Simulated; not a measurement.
FeCl naphthalocyanine (C48H24ClFeN8). The state is a sextet with charge 0. Geometry PBE-D4/def2-SVP.

Cartesian coordinates in Å:
```
C 2.723 -5.015 7.027
C 3.613 -5.626 6.102
C 3.684 -5.170 4.795
C 2.869 -4.089 4.345
C 2.929 -3.620 3.001
C 2.108 -2.569 2.628
C 1.212 -1.956 3.557
C 1.127 -2.386 4.871
C 1.958 -3.464 5.291
C 1.917 -3.960 6.628
C 0.509 -0.908 2.818
N -0.420 -0.129 3.359
C -1.148 0.745 2.672
N -1.130 0.969 1.310
C -2.081 1.922 0.997
N -2.405 2.376 -0.208
C -1.798 2.006 -1.329
N -0.689 1.194 -1.453
C -0.388 1.042 -2.791
N 0.597 0.325 -3.319
C 1.405 -0.459 -2.615
N 1.351 -0.724 -1.260
C 2.337 -1.635 -0.939
N 2.582 -2.180 0.248
C 1.919 -1.872 1.356
N 0.962 -0.891 1.515
C 3.089 -1.976 -2.147
C 4.150 -2.837 -2.372
C 4.656 -2.967 -3.698
C 5.749 -3.833 -3.998
C 6.233 -3.956 -5.292
C 5.642 -3.214 -6.351
C 4.578 -2.361 -6.098
C 4.052 -2.208 -4.781
C 2.958 -1.335 -4.513
C 2.496 -1.229 -3.212
C -1.350 1.801 -3.590
C -1.495 1.977 -4.956
C -2.564 2.790 -5.430
C -2.772 3.010 -6.824
C -3.818 3.798 -7.278
C -4.708 4.409 -6.353
C -4.538 4.220 -4.990
C -3.475 3.415 -4.484
C -3.297 3.210 -3.085
C -2.246 2.414 -2.660
C -2.750 2.353 2.224
C -3.771 3.259 2.459
C -4.227 3.444 3.797
C -5.273 4.363 4.108
C -5.711 4.535 5.412
C -5.120 3.793 6.471
C -4.101 2.890 6.208
C -3.623 2.684 4.879
C -2.577 1.757 4.600
C -2.157 1.606 3.288
H 2.676 -5.383 8.063
H 4.249 -6.463 6.429
H 4.373 -5.642 4.077
H 3.614 -4.084 2.275
H 0.432 -1.905 5.576
H 1.225 -3.485 7.342
H 4.594 -3.410 -1.543
H 6.205 -4.407 -3.176
H 7.077 -4.631 -5.503
H 6.034 -3.319 -7.375
H 4.119 -1.785 -6.917
H 2.488 -0.758 -5.325
H -0.798 1.499 -5.661
H -2.080 2.537 -7.539
H -3.962 3.955 -8.358
H -5.536 5.034 -6.723
H -5.227 4.692 -4.271
H -3.979 3.675 -2.358
H -4.223 3.823 1.629
H -5.728 4.937 3.286
H -6.520 5.249 5.632
H -5.477 3.936 7.503
H -3.642 2.314 7.026
H -2.116 1.170 5.408
Fe 0.490 0.547 0.112
Cl 1.937 2.163 0.447
```

Single mean-field runs in def2-TZVP are fitted with def2-universal-jkfit. At HF/STO-3G, BHLYP-D4/def2-TZVP the charge 0 sextet is spin-contaminated (final ⟨S²⟩ up to 17.42, 8.75 for a pure state). The order of the spin states hangs on the level: the quartet lies 0.55 eV below the sextet at PBE-D4/def2-TZVP, but 1.21 eV above it at HF/STO-3G.

Estimate the α-spin orbital energies around the gap (eV) with HF/STO-3G, PBE-D4/def2-TZVP, r2SCAN-D4/def2-TZVP, PBE0-D4/def2-TZVP, BHLYP-D4/def2-TZVP.


```tsv
orbital	HF/STO-3G	PBE-D4/def2-TZVP	r2SCAN-D4/def2-TZVP	PBE0-D4/def2-TZVP	BHLYP-D4/def2-TZVP
HOMO−5	-8.29	-5.74	-6.21	-7.18	-7.91
HOMO−4	-7.93	-5.73	-5.88	-7.13	-7.82
HOMO−3	-7.77	-5.71	-5.88	-6.59	-7.23
HOMO−2	-6.69	-5.62	-5.84	-6.58	-7.23
HOMO−1	-6.39	-4.88	-5.82	-6.53	-7.17
HOMO	-4.26	-4.64	-4.66	-5.00	-5.31
LUMO	3.77	-3.51	-3.50	-3.07	-2.29
LUMO+1	5.18	-3.48	-3.48	-3.05	-2.22
LUMO+2	6.55	-2.65	-2.60	-1.94	-1.00
LUMO+3	6.73	-2.54	-2.46	-1.78	-0.83
LUMO+4	6.84	-2.48	-2.38	-1.70	-0.73
LUMO+5	6.91	-2.47	-2.38	-1.70	-0.70
β HOMO	-7.21	-4.63	-4.66	-5.02	-5.34
β LUMO	1.94	-4.45	-4.34	-3.40	-2.43
```

Cost: 5 timed runs behind this (inputs of 82 atoms) took 16 s to 2.5 min of wall time each (median 46 s), on one NVIDIA H100 GPU, with 11 threads of AMD EPYC 7R13. Of these: PBE-D4/def2-TZVP single point, 36 s; r2SCAN-D4/def2-TZVP single point, 46 s; PBE0-D4/def2-TZVP single point, 66 s; BHLYP-D4/def2-TZVP single point, 2.5 min. Launch command: `dft run in.yaml --threads 11 --pin off --events-out ev --progress --plain --max-ram 174080MiB --backend cuda --devices 0, --max-vram 75GiB`. This isn't a like-for-like benchmark. The hosts were shared with other jobs. The program was a development build.
